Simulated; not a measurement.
No2+, 100 electrons, occupied as [Rn] 5f14 (the NIST ground configuration). All-electron calculation, non-relativistic Kohn-Sham, PBE, spin-unpolarised, spherical densities, point nucleus; relativity is left out, which matters for an element this heavy. Program: a radial shooting solver on a logarithmic mesh with Libxc functionals.

Radial electron density D(r) = 4 pi r^2 rho(r):

```
   r/bohr * D(r) (the largest magnitude, 193, reaches the edge; | marks zero)
 0.001379 |   *
 0.001606 |    *
 0.001855 |     *
 0.002159 |       *
 0.002493 |         *
 0.002903 |            *
 0.003352 |               *
 0.003872 |                  *
 0.004507 |                     *
 0.005205 |                         *
  0.00606 |                             *
 0.006998 |                                *
 0.008147 |                                   *
 0.009409 |                                    *
  0.01095 |                                     *
  0.01265 |                                     *
  0.01473 |                                    *
  0.01701 |                                   *
   0.0198 |                                   *
  0.02287 |                                    *
  0.02641 |                                       *
  0.03074 |                                             *
  0.03551 |                                                  *
  0.04133 |                                                     *
  0.04774 |                                                      *
  0.05557 |                                                    *
  0.06418 |                                                *
  0.07471 |                                               *
  0.08629 |                                                 *
   0.1005 |                                                    *
    0.116 |                                                      *
    0.134 |                                                   *
    0.156 |                                           *
   0.1801 |                                      *
   0.2097 |                                      *
   0.2422 |                                         *
   0.2819 |                                        *
   0.3256 |                                 *
   0.3791 |                      *
   0.4378 |               *
   0.5096 |              *
   0.5886 |               *
   0.6852 |               *
   0.7913 |            *
   0.9139 |        *
    1.064 |     *
    1.229 |    *
     1.43 |   *
    1.652 |  *
    1.923 | *
    2.221 |*
    2.586 *
    2.986 *
    3.476 *
    4.015 *
    4.674 *
    5.397 *
```

D(r) has 5 maxima, at r = 0.0112, 0.0459, 0.113, 0.258, 0.617 bohr, and minima at 0.0187, 0.0741, 0.194, 0.490 bohr, inside which lie 1.90, 11.39, 31.41, 61.99 electrons.

Time and hardware: the calculation behind this took 0.11 s (wall time) on one thread (processor not recorded).
